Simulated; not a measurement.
The numbers below are computed, except where a source is named.
Polarisability of neutral francium, [Rn] 7s1, at imaginary frequency. Code: a radial shooting solver on a logarithmic mesh with Libxc functionals. Model: non-relativistic Kohn-Sham, LB94 model potential, spin-unpolarised, spherical densities, point nucleus; relativity is left out, which matters for an element this heavy. Response by self-consistent Sternheimer equations with the Hartree and adiabatic LDA kernel.

w (hartree),alpha1(iw) (bohr^3),alpha2(iw) (bohr^5)
0.00266,260.2,14050
0.0143,249.7,10560
0.0360,204.9,5858
0.0697,133.2,3617
0.118,76.50,2264
0.186,45.39,1334
0.280,29.38,759.2
0.413,20.06,430.1
0.605,13.53,243.0
0.892,8.587,133.4
1.35,5.027,68.33
2.12,2.705,31.23
3.59,1.286,12.06
6.94,0.4726,3.548
17.5,0.1090,0.6023

Static values: alpha1 = 260.6 bohr^3 (38.61 angstrom^3; uncoupled 355.4), alpha2 = 14240 bohr^5, alpha3 = 248200 bohr^7. C6 = 3925, C8 = 672400, triple-dipole C9 = 712500 atomic units. One-pole (London) frequency 4 C6 / (3 alpha1^2) = 0.077 hartree, against 0.161 for minus the highest occupied eigenvalue. Recommended static value: 317.8 bohr^3 (Schwerdtfeger and Nagle, 2023 table).

Beside tabulated values, note that spin-unpolarised runs miss the spin-polarisation part of the exchange energy of open shells.

Time and hardware: the calculation behind this needed 4.4 s of wall time on one thread (processor not recorded).
